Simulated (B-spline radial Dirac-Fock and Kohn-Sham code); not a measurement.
## Auger decay of the N7 hole in Cf⁷⁺

System: the Cf⁷⁺ ion, configuration [Rn] 5f5.

These are calculated numbers from a radial B-spline solver; the model is independent-particle rates on relativistic LDA orbitals of the hole state (multipoles up to L = 3, Coulomb Auger matrix elements, transition energies from Dirac-Fock). Kinetic energies are configuration averages from the vacuum level; the two-hole energies are estimated from single-hole states.

```tsv
transition	kinetic energy (eV)	width (meV)	share (%)
N7-O3O5	1.91	142	31.2
N7-O2O7	49.25	30.1	6.6
N7-O4O5	122.0	11.7	2.6
N7-O3O7	134.6	54.0	11.8
N7-O5O5	135.5	6.98	1.5
N7-O4O7	256.1	47.5	10.4
N7-O5O7	269.9	63.6	13.9
N7-O6O7	400.2	17.2	3.8
N7-O7O7	402.3	18.2	4.0
N7-O7P3	402.6	10.4	2.3
```

Channels within a few eV of threshold rest on estimated energies and may be closed in reality. The listed channels hold 88 % of the non-radiative rate. Summed by principal shells, of 0.456 eV in all: NOO 88.9 %, NOP 10.9 %.
